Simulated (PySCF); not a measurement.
# Computed spin Hamiltonian

C4H7FNSi (doublet state).
Geometry (GFN2-xTB, Å), atoms numbered from 1 in this order:
```
atom  x, y, z in Å
N1     2.3987   -0.4304   -0.4428
Si2    1.0547    0.4624    0.1675
C3    -0.2871    0.6353   -1.1016
C4    -1.5985    0.1955   -0.5810
C5    -1.3811   -0.3571    0.7926
F6    -2.4890   -0.8606    1.3939
C7    -0.1812   -0.3419    1.3468
H8     2.2399   -1.3139   -0.9005
H9     3.2464   -0.4675    0.0981
H10    1.6413    1.6840    0.7269
H11   -0.2461    1.0678   -2.0861
H12   -2.3198    1.0247   -0.5436
H13   -2.0626   -0.5628   -1.2271
H14   -0.0162   -0.7358    2.3347
```

The hyperfine couplings belong to this conformer and change with its torsions.

As a line formula: `N[Si@H]1[CH]CC(F)=C1` [radical].

The calculation used UKS B3LYP, pcH-1 on C F H N Si, non-relativistic, mean-field spin-orbit, GIAO in PySCF 2.14.0. The structure is a single GFN2-xTB conformer in the gas phase; no vibrational or solvent corrections. Couplings are sensitive to structure, and on GFN2-xTB geometries they can be far from those on DFT ones. The SCF solution wasn't tested for stability.

```json
{
  "g1, g2, g3": "2.00218, 2.00258, 2.00305",
  "g_iso": "2.00260",
  "Form of g": "rhombic: the two nearest values differ by 47 % of g3 − g1",
  "⟨S²⟩": "0.7534 (exact 0.7500)",
  "α and β electrons": "31, 30",
  "HOMO–LUMO gap, α and β orbitals": "6.14, 4.52 eV"
}
```

Hyperfine couplings atom by atom, in MHz; T1 to T3 are the principal values of the dipolar part:

```json
{"atom": "N1", "isotope": "14N", "a_iso": "10.0", "of which spin–orbit": "0.0", "T1": "-0.7", "T2": "-0.5", "T3": "1.1", "Mulliken spin population": "0.00"}
{"atom": "Si2", "isotope": "29Si", "a_iso": "41.7", "of which spin–orbit": "0.0", "T1": "-3.4", "T2": "-0.6", "T3": "4.0", "Mulliken spin population": "0.00"}
{"atom": "C3", "isotope": "13C", "a_iso": "80.6", "of which spin–orbit": "-0.1", "T1": "-75.4", "T2": "-74.6", "T3": "150.0", "Mulliken spin population": "1.01"}
{"atom": "C4", "isotope": "13C", "a_iso": "-30.1", "of which spin–orbit": "0.0", "T1": "-2.7", "T2": "0.8", "T3": "1.9", "Mulliken spin population": "-0.09"}
{"atom": "C5", "isotope": "13C", "a_iso": "2.2", "of which spin–orbit": "0.0", "T1": "-3.3", "T2": "-0.5", "T3": "3.7", "Mulliken spin population": "0.03"}
{"atom": "F6", "isotope": "19F", "a_iso": "3.6", "of which spin–orbit": "0.0", "T1": "-12.2", "T2": "-11.3", "T3": "23.5", "Mulliken spin population": "0.00"}
{"atom": "C7", "isotope": "13C", "a_iso": "-2.8", "of which spin–orbit": "0.0", "T1": "-2.1", "T2": "0.0", "T3": "2.1", "Mulliken spin population": "-0.02"}
{"atom": "H8", "isotope": "1H", "a_iso": "-0.8", "of which spin–orbit": "0.0", "T1": "-3.2", "T2": "-1.8", "T3": "5.0", "Mulliken spin population": "0.00"}
{"atom": "H9", "isotope": "1H", "a_iso": "6.0", "of which spin–orbit": "0.0", "T1": "-1.7", "T2": "-1.2", "T3": "2.9", "Mulliken spin population": "0.00"}
{"atom": "H10", "isotope": "1H", "a_iso": "43.5", "of which spin–orbit": "0.0", "T1": "-3.3", "T2": "-1.7", "T3": "5.0", "Mulliken spin population": "0.02"}
{"atom": "H11", "isotope": "1H", "a_iso": "-56.8", "of which spin–orbit": "0.0", "T1": "-36.2", "T2": "-0.5", "T3": "36.7", "Mulliken spin population": "-0.04"}
{"atom": "H12", "isotope": "1H", "a_iso": "100.5", "of which spin–orbit": "0.0", "T1": "-5.4", "T2": "-3.1", "T3": "8.5", "Mulliken spin population": "0.04"}
{"atom": "H13", "isotope": "1H", "a_iso": "90.6", "of which spin–orbit": "0.0", "T1": "-5.3", "T2": "-3.6", "T3": "8.9", "Mulliken spin population": "0.03"}
{"atom": "H14", "isotope": "1H", "a_iso": "-1.0", "of which spin–orbit": "0.0", "T1": "-1.4", "T2": "-1.0", "T3": "2.3", "Mulliken spin population": "0.00"}
```

The largest Mulliken spin populations are on C3 (+1.01) and C4 (-0.09). C3 is the only atom above +0.15. The angles at C3 add up to 359.8°, so it is planar; its axial dipolar tensor and the negative coupling of its proton fit spin in a p orbital normal to that plane.

Axes: g2 points within 9° of the C3–C4 bond.

Under fast tumbling the dipolar parts average out, and these isotropic splittings remain (the largest six): 1 × 1H (H12, I = 1/2, 2 lines) with 3.59 mT, 1 × 1H (H13, I = 1/2, 2 lines) with 3.23 mT, 1 × 1H (H11, I = 1/2, 2 lines) with 2.02 mT, 1 × 1H (H10, I = 1/2, 2 lines) with 1.55 mT, 1 × 14N (N1, I = 1, 3 lines) with 0.36 mT and 1 × 19F (F6, I = 1/2, 2 lines) with 0.13 mT.

Nuclei that the bonding pattern makes equivalent are averaged, as if the motion that swaps them (rotation, inversion, ring flip) were fast. The 1H value of +2.6 MHz is a mean of couplings from -0.8 to 6.0 MHz in this one geometry, not an average over conformers.

The 13C coupling of C3 (80.6 MHz) shows only in satellite lines or after enrichment, since that isotope makes up about 1.07 % of natural carbon.

The 29Si coupling of Si2 (41.7 MHz) shows only in satellite lines or after enrichment, since that isotope makes up about 4.7 % of natural silicon.

β density exceeds α density at some nuclei, such as Si2 (-0.0470), C4 (-0.0268) and H11 (-0.0127), spin density in bohr⁻³. In a single determinant that takes different orbitals for the two spins, that is spin polarisation.

Hardware: an Arm Neoverse V1 with one thread, no GPU, shared host with 32 logical CPUs at a one-minute load of 26. Cost: 73 s (with the writing of density and orbital grids), 0.94 GiB resident at most.
